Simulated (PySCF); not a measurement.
These 4 structures share the formula C9H8N2. The calculation used PBE0-D3(BJ)/def2-SVP geometry optimisation, gas phase (PySCF). One conformer each; no zero-point energy, no entropy. No frequencies were run at this level. Point groups hold within 0.08 Å.

Question: Rank from lowest to highest electronic energy at this level (kcal/mol).
A. `CC1=C2N=CC=NC2=CC=C1` (5-methylquinoxaline)
B. `Cc1cnc2ccccc2n1` (2-methylquinoxaline)
C. 6-methylquinoxaline, `c12nccnc1cc(cc2)C`
D. `[CH:1]#[C:2][c:3]1[cH:4][c:5]([C:6](=[CH2:7])[CH3:8])[n:9][cH:10][n:11]1` with C4–C5–C6–C7 180°

Answer: B (0.0), A (1.4), C (2.2), D (69.7).

As drawn, the highest has a C≡C bond and a C=C bond outside aromatic rings, which the lowest lacks. Neighbours under 2.5 kcal/mol apart (Cc1cnc2ccccc2n1 and Cc1cccc2nccnc12; Cc1cccc2nccnc12 and Cc1ccc2nccnc2c1) can change places with a better method, another conformer or zero-point energy.

| SMILES | E (Eh) | E rel (kcal/mol) | dipole (D) | point group | A, B, C (MHz) |
| --- | --- | --- | --- | --- | --- |
| Cc1cnc2ccccc2n1 | -456.44330 | 0.0 | 0.34 | Cs | 2854, 878.1, 674.4 |
| Cc1cccc2nccnc12 | -456.44103 | 1.4 | 0.67 | Cs | 1920, 1202, 742.6 |
| Cc1ccc2nccnc2c1 | -456.43972 | 2.2 | 1.16 | Cs | 2868, 861.6, 665.3 |
| C#Cc1cc(C(=C)C)ncn1 | -456.33224 | 69.7 | 2.70 | Cs | 2236, 752.5, 565.1 |

As an exercise, what shares would exp(−E/RT) give at 500 K from these electronic energies alone (no entropy, no degeneracies)?

RT = 0.994 kcal/mol: Cc1cnc2ccccc2n1 74.5 %, Cc1cccc2nccnc12 17.8 %, Cc1ccc2nccnc2c1 7.8 %, C#Cc1cc(C(=C)C)ncn1 under 0.1 %.

Timing: 4 timed runs behind this (PBE0-D3(BJ)/def2-SVP geometry optimisation; inputs of 19 atoms) took 78 s to 2.7 min of wall time each, on one thread of Intel Xeon Platinum 8259CL or Intel Xeon Platinum 8488C (where recorded). Some hosts were shared with other jobs, which can slow a run.
